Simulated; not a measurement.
The numbers below are computed, except where a source is named.
Question: Ionisation of Cf, [Rn] 5f10 7s2, to Cf+, [Rn] 5f10 7s1, under several functionals. Dirac Kohn-Sham, spin-unpolarised, spherical densities, point nucleus; open shells fill j = l - 1/2 first; a radial shooting solver on a logarithmic mesh with Libxc functionals. The NIST Atomic Spectra Database gives 6.282 eV (measured). Rank these functionals by the error of their Delta-SCF ionisation energy: exchange-only PBE; LDA (Slater exchange, Perdew-Zunger correlation); BLYP; PBEsol; XLYP.

Answer: From best to worst: exchange-only PBE 6.045 eV (-0.237); BLYP 6.592 eV (+0.310); XLYP 6.613 eV (+0.331); PBEsol 6.630 eV (+0.348); LDA (Slater exchange, Perdew-Zunger correlation) 6.871 eV (+0.589). Spin polarisation and multiplet splitting are left out, so open shells lie too high by an amount that depends on their filling.

Beside tabulated values, note that spin-unpolarised runs miss the spin-polarisation part of the exchange energy of open shells.

Timing: 10 timed runs behind this took 0.21 to 0.24 s of wall time each (median 0.23 s), on one thread (processor not recorded).
